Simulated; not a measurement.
The multiplicity was assumed; other spin states weren't computed. The geometry has D3d symmetry (within 0.05 Å) and had no frequency check at the DFT level, so a distortion to lower symmetry isn't ruled out.

Species: Zn6O6 cluster started as a hexagonal prism (charge 0, multiplicity 1).

The numbers are results of PBE0-D3(BJ)/def2-SVP, not measurements. No frequencies were computed at this level.

Input:
```yaml
crystal:
  periodic: [false, false, false]
  atoms:
    - { symbol: Zn, position_ang: [1.694278, -0.002349, 0.962291] }
    - { symbol: O, position_ang: [0.972259, 1.677684, 1.020548] }
    - { symbol: Zn, position_ang: [-0.844871, 1.466098, 0.964992] }
    - { symbol: O, position_ang: [-1.939993, 0.000197, 1.020163] }
    - { symbol: Zn, position_ang: [-0.847272, -1.46683, 0.961764] }
    - { symbol: O, position_ang: [0.969478, -1.681849, 1.016219] }
    - { symbol: O, position_ang: [1.939502, -0.000407, -1.020663] }
    - { symbol: Zn, position_ang: [0.847611, 1.466585, -0.96209] }
    - { symbol: O, position_ang: [-0.969102, 1.681908, -1.015995] }
    - { symbol: Zn, position_ang: [-1.694716, 0.002483, -0.961664] }
    - { symbol: O, position_ang: [-0.972045, -1.677978, -1.020204] }
    - { symbol: Zn, position_ang: [0.844871, -1.465742, -0.965261] }
basis:
  gaussian: { orbitals: def2-svp }
hamiltonian:
  xc: pbe0
  dispersion: d3bj
relax:
  max_steps: 150
  f_tol: 0.02
scf:
  lower_state_search: light
```

Output:

```
Functional definition: PBE0
2742 factors; integrals over basis functions are off by at most 4.4e-4 eV
mean field evaluation 1: about -302665.2424 eV, gradient 1.5e2 eV
mean field evaluation 2: about -302514.0505 eV, gradient 2.9e2 eV
mean field evaluation 4: about -302700.0922 eV, gradient 3.1e1 eV
mean field evaluation 8: about -302701.7030 eV, gradient 3.5e-1 eV
mean field evaluation 16: about -302702.3053 eV, gradient 8.7e-4 eV
mean field -302702.30535033 eV, -11124.1045426329 hartree, gradient 4.9e-5 eV, S^2 0.000000; 0 other end points of the search recorded, 0 dependent functions left out
reference -302702.30540244 eV, -11124.1045445476 hartree; 114, 114 occupied and 156, 156 virtual orbitals, 2742 factors
relax step   1: F+E_penalty+E_count = -302703.00576271 eV  Δ(F+E_penalty+E_count) = +0.000e0 eV  max|allowed force component| = 1.443e0 eV/Å  Δτ_max = 0.0000 Å  (34 SCF iters, accepted)
these checks for a lower state are left out or cut short: starts, cluster_reference, orbital_swaps, neighbouring_geometries, increment
2742 factors; integrals over basis functions are off by at most 4.3e-4 eV
mean field -302702.74299313 eV, -11124.1206257090 hartree, gradient 1.5e-5 eV, S^2 0.000000; 0 other end points of the search recorded, 0 dependent functions left out
reference -302702.74304539 eV, -11124.1206276295 hartree; 114, 114 occupied and 156, 156 virtual orbitals, 2742 factors
relax step   2: F+E_penalty+E_count = -302703.43376257 eV  Δ(F+E_penalty+E_count) = -4.280e-1 eV  max|allowed force component| = 7.283e-1 eV/Å  Δτ_max = 0.0360 Å  (36 SCF iters, accepted)
these checks for a lower state are left out or cut short: starts, cluster_reference, orbital_swaps, neighbouring_geometries, increment
2742 factors; integrals over basis functions are off by at most 4.1e-4 eV
mean field evaluation 32: about -302702.8943 eV, gradient 1.4e-3 eV
mean field -302702.89433926 eV, -11124.1261875767 hartree, gradient 1.9e-5 eV, S^2 0.000000; 0 other end points of the search recorded, 0 dependent functions left out
reference -302702.89439193 eV, -11124.1261895124 hartree; 114, 114 occupied and 156, 156 virtual orbitals, 2742 factors
relax step   3: F+E_penalty+E_count = -302703.57519801 eV  Δ(F+E_penalty+E_count) = -1.414e-1 eV  max|allowed force component| = 2.466e-2 eV/Å  Δτ_max = 0.0417 Å  (35 SCF iters, accepted)
these checks for a lower state are left out or cut short: starts, cluster_reference, orbital_swaps, neighbouring_geometries, increment
2742 factors; integrals over basis functions are off by at most 4.1e-4 eV
mean field -302702.89464584 eV, -11124.1261988435 hartree, gradient 2.3e-5 eV, S^2 0.000000; 0 other end points of the search recorded, 0 dependent functions left out
reference -302702.89469857 eV, -11124.1262007812 hartree; 114, 114 occupied and 156, 156 virtual orbitals, 2742 factors
relax step   4: F+E_penalty+E_count = -302703.57565427 eV  Δ(F+E_penalty+E_count) = -4.563e-4 eV  max|allowed force component| = 4.739e-3 eV/Å  Δτ_max = 0.0033 Å  (36 SCF iters, accepted)
2742 factors; integrals over basis functions are off by at most 4.1e-4 eV
mean field evaluation 64: about -302702.8946 eV, gradient 8.4e-4 eV
mean field -302702.89464584 eV, -11124.1261988435 hartree, gradient 2.3e-5 eV, S^2 0.000000; 1 other end points of the search recorded, 0 dependent functions left out
reference -302702.89469857 eV, -11124.1262007812 hartree; 114, 114 occupied and 156, 156 virtual orbitals, 2742 factors
Total energy: -302703.57570700 eV, -11124.1512273793 hartree
Atom 0 at     1.752298    -0.002633     0.977211 Å, force    -0.004027    -0.000064    -0.003072 eV/Å
Atom 1 at     1.005948     1.736502     1.059754 Å, force     0.002312     0.004188    -0.003484 eV/Å
Atom 2 at    -0.873909     1.516543     0.980742 Å, force     0.002073    -0.003673    -0.002889 eV/Å
Atom 3 at    -2.006882     0.000397     1.059702 Å, force    -0.004710     0.000070    -0.003343 eV/Å
Atom 4 at    -0.876405    -1.517407     0.977153 Å, force     0.002086     0.003549    -0.002912 eV/Å
Atom 5 at     1.003078    -1.740737     1.055624 Å, force     0.002321    -0.004080    -0.003437 eV/Å
Atom 6 at     2.006900    -0.000430    -1.059691 Å, force     0.004739    -0.000074     0.003526 eV/Å
Atom 7 at     0.876412     1.517345    -0.977158 Å, force    -0.002116    -0.003427     0.003034 eV/Å
Atom 8 at    -1.003068     1.740695    -1.055608 Å, force    -0.002409     0.004038     0.003379 eV/Å
Atom 9 at    -1.752348     0.002600    -0.977148 Å, force     0.004236     0.000054     0.002799 eV/Å
Atom 10 at    -1.005940    -1.736528    -1.059732 Å, force    -0.002394    -0.004130     0.003395 eV/Å
Atom 11 at     0.873916    -1.516547    -0.980748 Å, force    -0.002112     0.003550     0.003005 eV/Å
Dipole moment:    -0.000059     0.000001     0.000002 e Å
```

Cost: around 7 core-minutes (rough).
